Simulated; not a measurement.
Polarisabilities and homonuclear dispersion coefficients (atomic units). Code: a radial shooting solver on a logarithmic mesh with Libxc functionals. Model: scalar-relativistic Kohn-Sham, LDA (Slater exchange, Perdew-Wang correlation), spin-polarised, spherical densities, finite nucleus; open shells are filled with parallel spins first (spin-orbit coupling, left out, can overturn this in heavy ions); Fermi nuclear charge, rms radius of each element as measured or else 0.836 A^(1/3) + 0.57 fm. Response by self-consistent Sternheimer equations with the Hartree and adiabatic LDA kernel, the relativistic mass of each level held fixed and spin-orbit coupling left out. For heavy and open-shell atoms this level of theory can miss by tens of per cent. "Uncoupled" leaves out the induced potential. Quadrupole and octupole values are given only where no p, d or f shell is open.

| species | configuration | alpha1 (bohr^3) | alpha1, uncoupled | C6 | recommended alpha1 |
|---|---|---|---|---|---|
| Hs2+ | [Rn] 5f14 6d5 7s1 | 17.74 | 30.57 | 155.9 | - |
| Os+ | [Xe] 4f14 5d6 6s1 | 26.23 | 46.18 | 218.2 | - |
| Sn | [Kr] 4d10 5s2 5p2 | 59.42 | 87.61 | 642.0 | 53 +/- 6 |
| Ni+ | [Ar] 3d9 | 9.239 | 12.55 | 32.45 | - |
| Tb3+ | [Xe] 4f8 | 5.607 | 10.73 | 30.63 | - |
| Sm | [Xe] 4f6 6s2 | 174.4 | 334.6 | 2768 | 192 +/- 20 |
| Dy2+ | [Xe] 4f10 | 9.250 | 23.29 | 46.05 | - |

Recommended values: Schwerdtfeger and Nagle, table of static dipole polarisabilities (2023 update), measured or computed.

Timing: 7 timed runs behind this needed 0.79 to 2.6 s of wall time each (median 1.7 s), on one thread (processor not recorded).
